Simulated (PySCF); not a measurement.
**How good is the calculation?**

Molfile (atoms numbered from 1):
```
C6H5FO
     RDKit          3D

 13 13  0  0  0  0  0  0  0  0999 V2000
    2.4413    0.3013   -0.3172 O   0  0  0  0  0  0  0  0  0  0  0  0
    1.1142    0.0977   -0.1729 C   0  0  0  0  0  0  0  0  0  0  0  0
    0.4973   -0.9670   -0.8126 C   0  0  0  0  0  0  0  0  0  0  0  0
   -0.8657   -1.1721   -0.6626 C   0  0  0  0  0  0  0  0  0  0  0  0
   -1.6289   -0.3219    0.1239 C   0  0  0  0  0  0  0  0  0  0  0  0
   -1.0230    0.7472    0.7700 C   0  0  0  0  0  0  0  0  0  0  0  0
    0.3300    0.9355    0.6106 C   0  0  0  0  0  0  0  0  0  0  0  0
    0.9549    1.9629    1.2235 F   0  0  0  0  0  0  0  0  0  0  0  0
    2.6893    1.0824    0.1891 H   0  0  0  0  0  0  0  0  0  0  0  0
    1.1041   -1.6233   -1.4246 H   0  0  0  0  0  0  0  0  0  0  0  0
   -1.3345   -2.0077   -1.1680 H   0  0  0  0  0  0  0  0  0  0  0  0
   -2.6930   -0.4856    0.2373 H   0  0  0  0  0  0  0  0  0  0  0  0
   -1.5827    1.4337    1.3932 H   0  0  0  0  0  0  0  0  0  0  0  0
  1  2  1  0
  2  3  2  0
  3  4  1  0
  4  5  2  0
  5  6  1  0
  6  7  2  0
  7  8  1  0
  7  2  1  0
  1  9  1  0
  3 10  1  0
  4 11  1  0
  5 12  1  0
  6 13  1  0
M  END
```

PySCF 2.14.0 with density-fitted response routines calculation with structure optimised with PBE0-D3(BJ)/def2-TZVP and B97-2/pcSseg-2 with gauge-including orbitals; one computed conformer, gas phase, non-relativistic.

Reference values: measured (G. Saielli, R. Bini, A. Bagno, Computational 19F NMR. 2. Organic compounds, RSC Adv. 2014, ESI (exp. from Berger-Braun-Kalinowski 1994 and Everett 1995)).
| atoms | quantity | reference | computed | computed, scaled |
| --- | --- | --- | --- | --- |
| F8 | δ $^{19}$F vs CFCl3 | -141.6 | -155.6 | -150.8 |

Reference values: measured (liquid, neat, 295 K; 17O NMR survey of organic solvents and oxofluorinated compounds, PMC5915748).
```
atoms                      quantity  reference  computed  computed, scaled
   O1  δ $^{17}$O vs D2O (external)       55.3         –              52.4
```

Computed shifts are σ(ref) − σ with the named reference compound (TMS for H and C) calculated as an isolated molecule at the same level. The measured values may be among those fitted. Shieldings were converted by a linear fit to measured shifts: $^{17}$O (scatter 12.8 ppm rms vs liquid water, solution or neat liquid); $^{19}$F (scatter 4.8 ppm rms, 5.6 ppm with the 3 outliers that the fit left out vs CFCl3, solution or neat liquid, with a term for F on sp3 carbon). Occasional misses reach two or three times the rms, and more in compound classes unlike the fitted ones.

The B97-2/pcSseg-2 NMR shielding run behind this (13 atoms in its input) took 61 s of wall time on one thread of Arm Neoverse V1, with a peak memory of 1.6 GiB. The host was shared with other jobs, which can slow a run.
